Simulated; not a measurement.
Program: an electronic-structure code. Geometries: PBE0-D4/def2-TZVP. ΔE: electronic, gas phase. CCSD(T)/CBS adds triple-zeta CCSD(T) − MP2 to the extrapolated MP2 energy (def2 sets, frozen cores). This one scheme is used for every species. One conformer a species, not always the lowest.

`N[SiH2]S[SiH](N)Cl` + `C=N` → `C=N[SiH](N)Cl` + `N[SiH2]S`  (ligand exchange at the Si–S bond)

```json
{"species": "`N[SiH2]S[SiH](N)Cl`", "SCS-MP2/def2-TZVPP energy (Eh)": "-1549.19151"}
{"species": "`C=N`", "SCS-MP2/def2-TZVPP energy (Eh)": "-94.44217"}
{"species": "`C=N[SiH](N)Cl`", "SCS-MP2/def2-TZVPP energy (Eh)": "-899.16253"}
{"species": "`N[SiH2]S`", "SCS-MP2/def2-TZVPP energy (Eh)": "-744.46135"}
```

(1) Work out ΔE.

Largest T1 diagnostic among the species: 0.012.

Results:

(1) ΔE = (-899.16253) + (-744.46135) − (-1549.19151) − (-94.44217) = 0.00980 Eh = +6.1 kcal/mol. CCSD(T)/CBS gives +6.8 kcal/mol.

The D4 term adds +3.5 kcal/mol with B3LYP and +2.0 kcal/mol with PBE0; it sums over pairs of atoms, weighted by their polarisabilities, and B3LYP, whose exchange is more repulsive, gets the larger term. In def2-TZVPP, CCSD(T) changes the Hartree–Fock value by +5.5 kcal/mol (the triples alone add +1.0 kcal/mol) and MP2 changes it by +6.2 kcal/mol.

B3LYP here is the variant with VWN-RPA as its local correlation; programs differ in this.

Wall-clock times of runs on species here (5 to 13 atoms): PBE0-D4/def2-TZVPP single point (4 runs), 0.8 to 3.6 s each on 2 to 4 threads, plus one NVIDIA H100 GPU for one of the runs; PBE0-D4/def2-TZVP vibrational analysis (3 runs), 11 s to 2.2 min each on 2 to 4 threads. They ran on various AMD EPYC and Arm Neoverse processors (where recorded). Some hosts and some GPUs were shared with other jobs. The program was a development build.
